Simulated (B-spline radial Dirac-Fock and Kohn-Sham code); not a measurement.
# Magnetic form factor of the 5d shell of Ac¹⁶⁺

System: Ac¹⁶⁺, [Xe] 4f14 5d5.

Method: Dirac-Fock densities. Computed with a radial atomic solver. ⟨j_K⟩ is the integral of the 5d radial density with the spherical Bessel function j_K(4πsr), s = sin θ/λ.

```
s (Å⁻¹)     ⟨j0⟩     ⟨j2⟩    ⟨j4⟩
      0   1.0000   0.0000  0.0000
   0.07   0.9698   0.0120  0.0000
   0.08   0.9607   0.0156  0.0001
    0.1   0.9391   0.0241  0.0002
   0.12   0.9133   0.0341  0.0004
   0.14   0.8837   0.0455  0.0008
   0.17   0.8326   0.0648  0.0016
   0.21   0.7544   0.0933  0.0036
   0.25   0.6679   0.1233  0.0068
    0.3   0.5539   0.1601  0.0129
   0.36   0.4173   0.1985  0.0236
   0.43   0.2712   0.2299  0.0407
   0.52   0.1213   0.2435  0.0673
   0.63   0.0083   0.2208  0.1003
   0.75  -0.0366   0.1638  0.1259
    0.9  -0.0230   0.0825  0.1323
   1.09   0.0224   0.0117  0.1040
   1.31   0.0476  -0.0113  0.0528
   1.57   0.0363   0.0032  0.0096
```

Radial moments of the shell: ⟨r²⟩ = 0.8482, ⟨r⁴⟩ = 1.020, ⟨r⁶⟩ = 1.615 in powers of bohr.
